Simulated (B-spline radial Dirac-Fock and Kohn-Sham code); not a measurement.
Cf⁵⁺: non-radiative channels of the 2p3/2 vacancy

System: Cf⁵⁺, [Rn] 5f7.

The computed values come from a radial finite-basis atomic code: independent-particle rates on relativistic LDA orbitals of the hole state (multipoles up to L = 3, Coulomb Auger matrix elements, transition energies from Dirac-Fock). Kinetic energies are configuration averages from the vacuum level; the two-hole energies are estimated from single-hole states.

```
transition  kinetic energy (eV)  width (meV)  share (%)
   L3-M1M3               7846.8          155        3.1
   L3-M2M3               8246.7          267        5.4
   L3-M2M5               9113.2         87.3        1.8
   L3-M3M3               9480.3          285        5.8
   L3-M3M4              10113.0          326        6.6
   L3-M3M5              10357.4          401        8.1
   L3-M4M5              10978.2          863       17.5
   L3-M5M5              11219.6          531       10.8
   L3-M3N2              13013.4         65.5        1.3
   L3-M3N3              13354.1          123        2.5
   L3-M3N4              13652.2         77.5        1.6
   L3-M3N5              13713.9         93.4        1.9
   L3-M5N3              14229.3         72.3        1.5
   L3-M4N5              14352.3          143        2.9
   L3-M5N4              14528.0          174        3.5
   L3-M5N5              14590.8          203        4.1
```

The listed channels hold 78 % of the non-radiative rate. Summed by principal shells, of 4.93 eV in all: LMM 61.9 %, LMN 27.7 %, LMO 5.7 %, LNN 2.8 %, LNO 1.2 %, LMP 0.5 %.
